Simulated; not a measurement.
Values are calculated unless marked as measured or tabulated.
Ionisation of U, [Rn] 5f3 6d1 7s2, to U+, [Rn] 5f3 7s2, under several functionals. Dirac Kohn-Sham, spin-unpolarised, spherical densities, finite nucleus; open shells fill j = l - 1/2 first; a radial shooting solver on a logarithmic mesh with Libxc functionals.

| functional | E(U) (hartree) | Exc (hartree) | IE (eV) | -e(HOMO) (eV) | <r> HOMO (bohr) | IE error (eV) |
|---|---|---|---|---|---|---|
| XLYP | -28067.5580 | -481.0563 | 5.526 | 2.381 | 3.215 | -0.668 |
| exchange-only PBE | -28059.2300 | -472.6479 | 4.857 | 1.814 | 3.322 | -1.337 |
| BLYP | -28066.2109 | -479.6978 | 5.510 | 2.362 | 3.210 | -0.684 |
| LDA (Slater exchange, Perdew-Wang correlation) | -28050.8898 | -464.2605 | 5.852 | 2.677 | 3.175 | -0.342 |
| B86b exchange with PBE correlation | -28066.6762 | -480.1761 | 5.685 | 2.539 | 3.191 | -0.509 |
| SOGGA | -28057.3094 | -470.7286 | 5.616 | 2.470 | 3.185 | -0.578 |

NIST Atomic Spectra Database: 6.194 eV (measured). Closest: LDA (Slater exchange, Perdew-Wang correlation). The Delta-SCF values span 1.00 eV, the total energies 16.67 hartree. The highest occupied level is 6d3/2. Spin polarisation and multiplet splitting are left out, so open shells lie too high by an amount that depends on their filling.

Beside tabulated values, note that spin-unpolarised runs miss the spin-polarisation part of the exchange energy of open shells.

Cost: 12 timed runs behind this needed 0.25 to 0.28 s of wall time each (median 0.27 s), on one thread of Arm Neoverse N1. The hosts were shared with other jobs, which can slow a run.
